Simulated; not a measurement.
Dispersion coefficients C6 (hartree bohr^6) between ground-configuration atoms and ions, from the Casimir-Polder integral (3/pi) of alpha_A(iw) alpha_B(iw). Calculated with a radial shooting solver on a logarithmic mesh with Libxc functionals: scalar-relativistic Kohn-Sham, PBE, spin-polarised, spherical densities, finite nucleus; open shells are filled with parallel spins first (spin-orbit coupling, left out, can overturn this in heavy ions); Fermi nuclear charge, rms radius of each element as measured or else 0.836 A^(1/3) + 0.57 fm. Response by self-consistent Sternheimer equations with the Hartree and adiabatic LDA kernel, the relativistic mass of each level held fixed and spin-orbit coupling left out. For heavy and open-shell atoms this level of theory can miss by tens of per cent.

C6      Ti+   La3+     P+     Sc   Th3+    Bk+    Rh+    Sb+
Ti+   275.2
La3+  90.43  49.10
P+    132.1  55.29  73.32
Sc    627.0  181.0  282.0   1468
Th3+  124.2  63.63  73.04  254.6  83.13
Bk+   367.0  133.7  183.6  819.4  181.1  498.3
Rh+   139.4  64.98  79.56  291.4  85.26  198.7  89.91
Sb+   224.1  93.50  122.8  480.2  123.8  311.8  134.3  206.6

Static polarisabilities (bohr^3): Ti+ ([Ar] 3d2 4s1) 44.17, La3+ ([Xe]) 7.696, P+ ([Ne] 3s2 3p2) 14.30, Sc ([Ar] 3d1 4s2) 118.8, Th3+ ([Rn] 5f1) 14.05, Bk+ ([Rn] 5f9 7s1) 54.43, Rh+ ([Kr] 4d8) 14.38, Sb+ ([Kr] 4d10 5s2 5p2) 25.14. The combination rule 2 Ca Cb / ((alpha_b/alpha_a) Ca + (alpha_a/alpha_b) Cb) gives 80.82 for Rh+-P+, against 79.56 from the integral.

Run times: 8 timed runs behind this took 0.56 to 2.7 s of wall time each (median 1.4 s), on one thread (processor not recorded).
